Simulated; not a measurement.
# Nudged elastic band run: GeH₆OS

The input (input.yaml):

```yaml
crystal:
  periodic: [false, false, false]
  atoms:
    - { symbol: Ge, position_ang: [-0.200073, 0.33139, -0.098769] }
    - { symbol: O, position_ang: [-0.076108, -0.028053, 1.652779] }
    - { symbol: H, position_ang: [-0.920291, -0.014988, 2.1191] }
    - { symbol: H, position_ang: [1.241925, 0.538381, -0.553435] }
    - { symbol: H, position_ang: [-1.036852, 1.610596, -0.27657] }
    - { symbol: H, position_ang: [-0.874061, -0.840109, -0.828945] }
    - { symbol: S, position_ang: [1.778447, -2.822639, 1.385872] }
    - { symbol: H, position_ang: [0.662369, -3.568475, 1.267003] }
    - { symbol: H, position_ang: [1.085645, -1.733904, 1.798864] }
basis:
  gaussian: { orbitals: def2-SVP }
hamiltonian:
  xc: cam_b3lyp
neb:
  order_check: false
  images: 7
  f_tol: 0.05
  max_iterations: 60
  final_atoms:
    - { symbol: Ge, position_ang: [0.46955531, -0.28622106, -0.52904625] }
    - { symbol: O, position_ang: [-0.43775295, -1.12914826, 2.58551919] }
    - { symbol: H, position_ang: [-1.3545643, -1.08469199, 2.28504765] }
    - { symbol: H, position_ang: [0.92868681, 0.04850906, -1.95404921] }
    - { symbol: H, position_ang: [0.7851042, 0.90166857, 0.39655541] }
    - { symbol: H, position_ang: [-1.05097655, -0.52073799, -0.52836129] }
    - { symbol: S, position_ang: [1.57344169, -2.11109704, 0.07708078] }
    - { symbol: H, position_ang: [0.9699833, -2.1222034, 1.2879057] }
    - { symbol: H, position_ang: [-0.22247651, -0.2238789, 2.84524701] }
  initial_path:
    images:
      - { positions_ang: [[-0.200073, 0.33139, -0.098769], [-0.076108, -0.028053, 1.652779], [-0.920291, -0.014988, 2.1191], [1.241925, 0.538381, -0.553435], [-1.036852, 1.610596, -0.27657], [-0.874061, -0.840109, -0.828945], [1.778447, -2.822639, 1.385872], [0.662369, -3.568475, 1.267003], [1.085645, -1.733904, 1.798864]] }
      - { positions_ang: [[-0.15094938, 0.24999372, -0.07236557], [-0.05808582, -0.02460193, 1.77127171], [-0.91825075, -0.08711522, 2.20455998], [1.29597111, 0.40833622, -0.54231555], [-0.96263067, 1.52586237, -0.33181673], [-0.83728484, -0.94452973, -0.75207924], [1.66821803, -2.62093974, 1.23743787], [0.63640115, -3.4693568, 1.11621009], [0.98761217, -1.56544989, 1.83499645]] }
      - { positions_ang: [[-0.10182576, 0.16859744, -0.04596214], [-0.04006364, -0.02115085, 1.88976441], [-0.9162105, -0.15924243, 2.29001996], [1.35001722, 0.27829143, -0.5311961], [-0.88840934, 1.44112874, -0.38706346], [-0.80050869, -1.04895046, -0.67521349], [1.55798907, -2.41924049, 1.08900373], [0.61043329, -3.37023861, 0.96541718], [0.88957935, -1.39699578, 1.8711289]] }
      - { positions_ang: [[-0.05270214, 0.08720116, -0.01955871], [-0.02204145, -0.01769978, 2.00825712], [-0.91417025, -0.23136965, 2.37547994], [1.40406333, 0.14824665, -0.52007666], [-0.81418801, 1.35639511, -0.44231019], [-0.76373253, -1.15337119, -0.59834773], [1.4477601, -2.21754123, 0.9405696], [0.58446544, -3.27112041, 0.81462427], [0.79154652, -1.22854167, 1.90726135]] }
      - { positions_ang: [[-0.00357852, 0.00580488, 0.00684472], [-0.00401927, -0.0142487, 2.12674983], [-0.91213, -0.30349687, 2.46093992], [1.45810944, 0.01820186, -0.50895721], [-0.73996668, 1.27166148, -0.49755692], [-0.72695638, -1.25779192, -0.52148198], [1.33753113, -2.01584197, 0.79213546], [0.55849758, -3.17200222, 0.66383136], [0.69351369, -1.06008755, 1.94339381]] }
      - { positions_ang: [[0.11470494, -0.06720161, -0.12712802], [-0.11245269, -0.29297359, 2.24144217], [-1.02273858, -0.49879565, 2.41696685], [1.32575378, 0.02577866, -0.87023021], [-0.35869896, 1.17916325, -0.27402884], [-0.80796142, -1.07352843, -0.52320181], [1.39650877, -2.03965574, 0.61337179], [0.66136901, -2.90955251, 0.81984995], [0.46451614, -0.85103539, 2.16885711]] }
      - { positions_ang: [[0.2329884, -0.14020809, -0.26110076], [-0.22088611, -0.57169848, 2.35613451], [-1.13334715, -0.69409443, 2.37299378], [1.19339812, 0.03335546, -1.23150321], [0.02256876, 1.08666503, -0.05050076], [-0.88896646, -0.88926495, -0.52492163], [1.45548641, -2.0634695, 0.43460812], [0.76424044, -2.64710281, 0.97586853], [0.23551859, -0.64198323, 2.39432041]] }
      - { positions_ang: [[0.35127186, -0.21321457, -0.3950735], [-0.32931953, -0.85042337, 2.47082685], [-1.24395573, -0.88939321, 2.32902072], [1.06104247, 0.04093226, -1.59277621], [0.40383648, 0.9941668, 0.17302733], [-0.96997151, -0.70500147, -0.52664146], [1.51446405, -2.08728327, 0.25584445], [0.86711187, -2.3846531, 1.13188712], [0.00652104, -0.43293106, 2.61978371]] }
      - { positions_ang: [[0.46955531, -0.28622106, -0.52904625], [-0.43775295, -1.12914826, 2.58551919], [-1.3545643, -1.08469199, 2.28504765], [0.92868681, 0.04850906, -1.95404921], [0.7851042, 0.90166857, 0.39655541], [-1.05097655, -0.52073799, -0.52836129], [1.57344169, -2.11109704, 0.07708078], [0.9699833, -2.1222034, 1.2879057], [-0.22247651, -0.2238789, 2.84524701]] }
```

Run as:

```bash
$ dft run input.yaml --threads 4 --pin off --max-ram 5120MiB --backend cpu --events-out ev --progress --plain --runs-dir out
```

Output, in part (warnings, iteration lines, the closing report on the highest movable image, with atoms numbered from 0):

```
NEB end point (image 0): max|allowed force component| = 1.512e-2 eV/Å (the criterion of neb.relax_end_points is 1.000e-2)
NEB end point (image 8): max|allowed force component| = 1.786e-2 eV/Å (the criterion of neb.relax_end_points is 1.000e-2)
NEB iter   1: max|band force component| = 2.266e2 eV/Å  barrier→ = 34.3247 eV  barrier← = 34.4878 eV  Δτ_max = 0.2000 Å  (230 SCF iters)
NEB iter   2: max|band force component| = 3.837e1 eV/Å  barrier→ = 6.5902 eV  barrier← = 6.7533 eV  Δτ_max = 0.1996 Å  (214 SCF iters)
NEB iter   3: max|band force component| = 1.836e1 eV/Å  barrier→ = 2.4391 eV  barrier← = 2.6022 eV  Δτ_max = 0.2000 Å  (212 SCF iters)
NEB iter   4: max|band force component| = 7.946e0 eV/Å  barrier→ = 1.3890 eV  barrier← = 1.5521 eV  Δτ_max = 0.1965 Å  (210 SCF iters)
NEB iter   5: max|band force component| = 4.593e0 eV/Å  barrier→ = 1.7018 eV  barrier← = 1.8649 eV  Δτ_max = 0.2000 Å  (208 SCF iters)
NEB iter   6: max|band force component| = 3.325e0 eV/Å  barrier→ = 1.8671 eV  barrier← = 2.0302 eV  Δτ_max = 0.2000 Å  (201 SCF iters)
NEB iter   7: max|band force component| = 2.831e0 eV/Å  barrier→ = 1.8079 eV  barrier← = 1.9710 eV  Δτ_max = 0.2000 Å  (202 SCF iters)
NEB iter   8: max|band force component| = 2.123e0 eV/Å  barrier→ = 1.5187 eV  barrier← = 1.6818 eV  Δτ_max = 0.2000 Å  (203 SCF iters)
NEB iter   9: max|band force component| = 1.602e0 eV/Å  barrier→ = 1.3462 eV  barrier← = 1.5093 eV  Δτ_max = 0.2000 Å  (205 SCF iters)
NEB iter  10: max|band force component| = 2.912e0 eV/Å  barrier→ = 1.4430 eV  barrier← = 1.6061 eV  Δτ_max = 0.1005 Å  (209 SCF iters)
NEB iter  11: max|band force component| = 9.554e-1 eV/Å  barrier→ = 1.3571 eV  barrier← = 1.5202 eV  Δτ_max = 0.1997 Å  (195 SCF iters)
NEB iter  12: max|band force component| = 8.026e-1 eV/Å  barrier→ = 1.2826 eV  barrier← = 1.4457 eV  Δτ_max = 0.1975 Å  (199 SCF iters)
NEB iter  13: max|band force component| = 9.188e-1 eV/Å  barrier→ = 1.1141 eV  barrier← = 1.2772 eV  Δτ_max = 0.1009 Å  (201 SCF iters)
NEB iter  14: max|band force component| = 7.183e-1 eV/Å  barrier→ = 0.9694 eV  barrier← = 1.1325 eV  Δτ_max = 0.1058 Å  (193 SCF iters)
NEB iter  15: max|band force component| = 1.688e0 eV/Å  barrier→ = 0.8980 eV  barrier← = 1.0610 eV  Δτ_max = 0.0500 Å  (190 SCF iters)
NEB iter  16: max|band force component| = 7.328e-1 eV/Å  barrier→ = 0.8716 eV  barrier← = 1.0347 eV  Δτ_max = 0.1015 Å  (184 SCF iters)
NEB iter  17: max|band force component| = 5.823e-1 eV/Å  barrier→ = 0.9268 eV  barrier← = 1.0899 eV  Δτ_max = 0.1001 Å  (191 SCF iters)
NEB iter  18: max|band force component| = 6.456e-1 eV/Å  barrier→ = 0.9048 eV  barrier← = 1.0679 eV  CI = image 2  Δτ_max = 0.1979 Å  (193 SCF iters)
NEB iter  19: max|band force component| = 1.045e0 eV/Å  barrier→ = 0.9793 eV  barrier← = 1.1424 eV  CI = image 2  Δτ_max = 0.1001 Å  (202 SCF iters)
NEB iter  20: max|band force component| = 6.259e-1 eV/Å  barrier→ = 1.0193 eV  barrier← = 1.1824 eV  CI = image 2  Δτ_max = 0.1001 Å  (196 SCF iters)
NEB iter  21: max|band force component| = 6.877e-1 eV/Å  barrier→ = 1.0579 eV  barrier← = 1.2210 eV  CI = image 2  Δτ_max = 0.1985 Å  (187 SCF iters)
NEB iter  22: max|band force component| = 6.663e-1 eV/Å  barrier→ = 1.1408 eV  barrier← = 1.3039 eV  CI = image 2  Δτ_max = 0.0998 Å  (199 SCF iters)
NEB iter  23: max|band force component| = 5.980e-1 eV/Å  barrier→ = 1.1750 eV  barrier← = 1.3381 eV  CI = image 2  Δτ_max = 0.1007 Å  (190 SCF iters)
NEB iter  24: max|band force component| = 4.589e-1 eV/Å  barrier→ = 1.1558 eV  barrier← = 1.3189 eV  CI = image 2  Δτ_max = 0.1012 Å  (195 SCF iters)
NEB iter  25: max|band force component| = 4.846e-1 eV/Å  barrier→ = 1.1303 eV  barrier← = 1.2933 eV  CI = image 2  Δτ_max = 0.0500 Å  (190 SCF iters)
NEB iter  26: max|band force component| = 2.335e-1 eV/Å  barrier→ = 1.1258 eV  barrier← = 1.2889 eV  CI = image 2  Δτ_max = 0.0992 Å  (182 SCF iters)
NEB iter  27: max|band force component| = 1.629e-1 eV/Å  barrier→ = 1.1239 eV  barrier← = 1.2870 eV  CI = image 2  Δτ_max = 0.1000 Å  (181 SCF iters)
NEB iter  28: max|band force component| = 1.958e-1 eV/Å  barrier→ = 1.1219 eV  barrier← = 1.2850 eV  CI = image 2  Δτ_max = 0.0504 Å  (186 SCF iters)
NEB iter  29: max|band force component| = 1.004e-1 eV/Å  barrier→ = 1.1205 eV  barrier← = 1.2836 eV  CI = image 2  Δτ_max = 0.0501 Å  (183 SCF iters)
NEB iter  30: max|band force component| = 7.329e-1 eV/Å  barrier→ = 1.1197 eV  barrier← = 1.2827 eV  CI = image 2  Δτ_max = 0.0250 Å  (183 SCF iters)
NEB iter  31: max|band force component| = 1.226e-1 eV/Å  barrier→ = 1.1192 eV  barrier← = 1.2823 eV  CI = image 2  Δτ_max = 0.0500 Å  (182 SCF iters)
NEB iter  32: max|band force component| = 6.304e-2 eV/Å  barrier→ = 1.1189 eV  barrier← = 1.2820 eV  CI = image 2  Δτ_max = 0.0499 Å  (185 SCF iters)
NEB iter  33: max|band force component| = 8.939e-2 eV/Å  barrier→ = 1.1186 eV  barrier← = 1.2817 eV  CI = image 2  Δτ_max = 0.0250 Å  (177 SCF iters)
NEB iter  34: max|band force component| = 1.695e-1 eV/Å  barrier→ = 1.1185 eV  barrier← = 1.2816 eV  CI = image 2  Δτ_max = 0.0125 Å  (177 SCF iters)
NEB iter  35: max|band force component| = 6.291e-2 eV/Å  barrier→ = 1.1185 eV  barrier← = 1.2815 eV  CI = image 2  Δτ_max = 0.0250 Å  (171 SCF iters)
NEB iter  36: max|band force component| = 2.988e-2 eV/Å  barrier→ = 1.1184 eV  barrier← = 1.2815 eV  CI = image 2  Δτ_max = 0.0000 Å  (346 SCF iters)
Total energy: -69488.09409323 eV, -2553.6403572044 hartree
Atom 0 at     0.081196    -0.156066    -0.090502 Å, force    -0.000937     0.000950     0.000750 eV/Å
Atom 1 at     0.043614    -0.116778     1.904856 Å, force     0.005975    -0.023109    -0.001291 eV/Å
Atom 2 at    -0.810586    -0.042408     2.359817 Å, force     0.000994     0.003164     0.001329 eV/Å
Atom 3 at     1.401201     0.375597    -0.633374 Å, force    -0.001360    -0.000305    -0.000193 eV/Å
Atom 4 at    -0.909701     1.048367    -0.048471 Å, force     0.001495    -0.001560    -0.000709 eV/Å
Atom 5 at    -0.677128    -1.243261    -0.855957 Å, force     0.001264     0.002951     0.002256 eV/Å
Atom 6 at     1.494826    -2.238954     0.976966 Å, force     0.004354    -0.002548    -0.001728 eV/Å
Atom 7 at     0.474948    -3.110263     0.828107 Å, force    -0.000893    -0.001136    -0.000356 eV/Å
Atom 8 at     0.562629    -1.044035     2.024456 Å, force    -0.010892     0.021594    -0.000058 eV/Å
Dipole moment:    -0.703736     0.334396     0.181175 e Å
```

The run converged. Beside the main top the profile has a ripple of under 15 meV (maxima at images 2, 7), which may be a very shallow well or noise. A vibrational analysis at the climbing image gives one clearly imaginary mode, 284i cm⁻¹: a first-order saddle point. The orbitals stay closed-shell, which can raise the energy where a bond breaks towards radicals; this wasn't checked here.

Final band (atoms are numbered from 1 in the order of the input):

```
image  path coordinate (Å)  energy (kcal/mol)  Ge1–O2 (Å)  S7–H9 (Å)  Ge1–S7 (Å)
    0                 0.00                0.0        1.79       1.35        4.01
    1                 0.97                2.6        1.81       1.37        3.38
    2                 1.93               25.8        2.00       1.84        2.73
    3                 3.46                1.6        3.09       2.26        2.27
    4                 4.99               -0.8        3.55       2.51        2.25
    5                 6.52               -2.6        3.29       2.47        2.25
    6                 8.05               -3.0        3.23       2.48        2.25
    7                 9.58               -2.8        3.23       2.93        2.23
    8                11.11               -3.8        3.35       3.80        2.22
```

The run took 5.6 min on 4 threads of Arm Neoverse V1 (shared host), peak memory 0.25 GiB.
